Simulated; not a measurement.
Values are calculated unless marked as measured or tabulated.
Problem. The table gives one normalised radial function P(r) = r R(r) of U59+ in [Ar] 3d10 4s2 4p3 (r in bohr). Level of theory: scalar-relativistic Kohn-Sham, BLYP, spin-polarised, spherical densities, finite nucleus; open shells are filled with parallel spins first (spin-orbit coupling, left out, can overturn this in heavy ions); Fermi nuclear charge, rms radius 5.8571 fm (a radial shooting solver on a logarithmic mesh with Libxc functionals).

r            P
0.0007777   0.0087
0.001115    0.0154
0.001585    0.0270
0.002272    0.0478
0.00323     0.0828
0.004593    0.1417
0.006584    0.2402
0.009362    0.3883
0.01331     0.5927
0.01908     0.8305
0.02713     0.9859
0.03889     0.8508
0.05529     0.2137
0.07862    -0.8059
0.1127     -1.3796
0.1602     -0.4219
0.2278      1.5063
0.3266      2.1145
0.4643      0.9791
0.6656      0.1389
0.9464      0.0047

Which n and l does it have? It may be an empty orbital.

Solution. n = 4, l = 1: the number of nodes gives n - l - 1 = 2, the rise at small r (about r^(l+1), flatter next to the nucleus through relativity) gives l, and the extent must fit the shell. The curve is that of 4p up; the table hardly tells the two spins apart. 4p up: eigenvalue -3890.6 eV, 2 radial nodes at r = 0.0599, 0.174 bohr, <r> = 0.301 bohr, 90 % of the charge inside 0.428 bohr.

Time and hardware: the run behind this took 0.18 s (wall time) on one thread (processor not recorded).
